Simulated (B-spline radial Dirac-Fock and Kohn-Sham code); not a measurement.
**Scattering functions of Rh³⁺**

System: the Rh³⁺ ion, [Kr] 4d5 5s1 (an excited configuration).

Input file task.json (cfg lists n, l and occupation; rrms is the nuclear radius in fm):

```json
{"items": [{
  "Z": 45,
  "q": 3,
  "cfg": [[1, 0, 2], [2, 0, 2], [2, 1, 6], [3, 0, 2], [3, 1, 6], [3, 2, 10], [4, 0, 2], [4, 1, 6], [4, 2, 5], [5, 0, 1]],
  "A": 103,
  "rrms": 4.4945,
  "do": ["scatter"],
  "s": [0.0, 0.09, 0.11, 0.14, 0.16, 0.19, 0.23, 0.28, 0.34, 0.4, 0.48, 0.58, 0.69, 0.83, 0.99, 1.19, 1.43, 1.71, 2.05, 2.45, 2.94, 3.52, 4.22],
  "pz": [0, 0.1, 0.2, 0.3, 0.4, 0.5, 0.6, 0.8, 1.0, 1.2, 1.4, 1.6, 1.8, 2.0, 2.5, 3.0, 4.0, 5.0, 7.0, 10.0, 15.0, 20.0, 30.0, 40.0, 60.0, 100.0],
  "hv_scatter": [2000, 5000, 8047.8, 10000, 20000, 30000, 100000, 500000]
}]}
```

Launch: `python xray_run.py task.json out`

These are calculated numbers from an atomic code on a B-spline grid; the model is configuration-average Dirac-Fock orbitals. f₀ is the Fourier transform of the spherical electron density, S the Waller-Hartree incoherent function, and s = sin θ/λ.

```
s (Å⁻¹)      f₀       S
      0  42.000   0.000
   0.09  40.329   1.873
   0.11  39.584   2.596
   0.14  38.304   3.722
   0.16  37.376   4.473
   0.19  35.922   5.580
   0.23  33.947   7.014
   0.28  31.544   8.729
   0.34  28.881  10.653
    0.4  26.528  12.431
   0.48  23.895  14.622
   0.58  21.315  17.087
   0.69  19.120  19.388
   0.83  16.848  21.739
   0.99  14.556  23.910
   1.19  11.984  26.205
   1.43   9.480  28.538
   1.71   7.489  30.761
   2.05   6.116  32.860
   2.45   5.232  34.700
   2.94   4.450  36.349
   3.52   3.595  37.746
   4.22   2.710  38.880
```

f₀ starts at the number of electrons, 42, and has fallen to half at s ≈ 0.60 Å⁻¹. The sum of ⟨r²⟩ over the electrons is 30.00 bohr².
